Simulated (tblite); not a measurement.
C8H7 (doublet state).
Atom-mapped SMILES: `[CH:1]#[C:2][C:3]1[CH:4]=[CH:5][C@H:6]1[CH:7]=[CH2:8]` (hydrogens: H9 on C1; H10 on C4; H11 on C5; H12 on C6; H13 on C7; H14, H15 on C8)

The geometry is computed with GFN2-xTB (gas phase). This method treats the open shell by occupation alone, without spin polarisation.

Task: What internal coordinates does the optimisation give?

Result: 
| bond | length (Å) | order |
| --- | --- | --- |
| C1≡C2 | 1.213 | triple |
| C2–C3 | 1.364 | single |
| C3–C4 | 1.414 | single |
| C4=C5 | 1.366 | double |
| C5–C6 | 1.523 | single |
| C6–C7 | 1.488 | single |
| C7=C8 | 1.321 | double |
| C3–C6 | 1.539 | single |
| C1–H9 | 1.049 | single |
| C4–H10 | 1.075 | single |
| C5–H11 | 1.072 | single |
| C6–H12 | 1.092 | single |
| C7–H13 | 1.083 | single |
| C8–H14 | 1.078 | single |
| C8–H15 | 1.077 | single |

Orders are formal, as drawn. A selection of angles:
| angle | degrees |
| --- | --- |
| C1–C2–C3 | 178.7 |
| C2–C3–C4 | 137.2 |
| C2–C3–C6 | 132.6 |
| C4–C3–C6 | 90.1 |
| C3–C4–C5 | 94.0 |
| C4–C5–C6 | 92.7 |
| C5–C6–C7 | 115.7 |
| C3–C6–C5 | 83.2 |
| C3–C6–C7 | 114.5 |
| C6–C7–C8 | 124.3 |

Dihedral angles: C2–C3–C4–C5 178° (antiperiplanar); C3–C4–C5–C6 0° (synperiplanar); C4–C5–C6–C7 -114° (anticlinal); C5–C6–C7–C8 -137° (anticlinal); C2–C3–C6–C5 -178° (antiperiplanar).

Of the pairs four or more bonds apart, H12···H14 is among the closest relative to their van der Waals radii: 2.43 Å, 101 % of the sum of Bondi's values. C7 (carbon bonded to 2 C and H) is planar (angles 124.3°, 120.6° and 115.1°, sum 360.0°, 0.00 Å off the plane of its three neighbours). C3 (carbon bonded to 3 C) is planar (angles 137.2°, 132.6° and 90.1°, sum 359.9°, 0.02 Å off the plane of its three neighbours). C4 (carbon bonded to 2 C and H) is planar (angles 133.9°, 132.1° and 94.0°, sum 360.0°, 0.00 Å off the plane of its three neighbours). C8 (carbon bonded to C and 2 H) is planar (angles 122.0°, 121.7° and 116.4°, sum 360.0°, 0.00 Å off the plane of its three neighbours). C5 (carbon bonded to 2 C and H) is planar (angles 135.6°, 131.7° and 92.7°, sum 360.0°, 0.02 Å off the plane of its three neighbours). The 4-membered ring C3–C4–C5–C6 has internal angles of 83.2° to 94.0°; it is planar, 0.00 Å rms from its mean plane, widest ring torsion 0°.

Point group: C1 (no symmetry element, even within 0.4 Å). Its GFN2-xTB frequencies are all real (lowest 52 cm⁻¹). 3 starts were optimised and ended at 0.00, 0.01 and 0.02 kcal/mol (GFN2-xTB); the lowest of these is shown.

The run took 0.49 s on Arm Neoverse V1, one thread, no GPU, shared host. This is the geometry optimisation.

One conformer stands for the species.
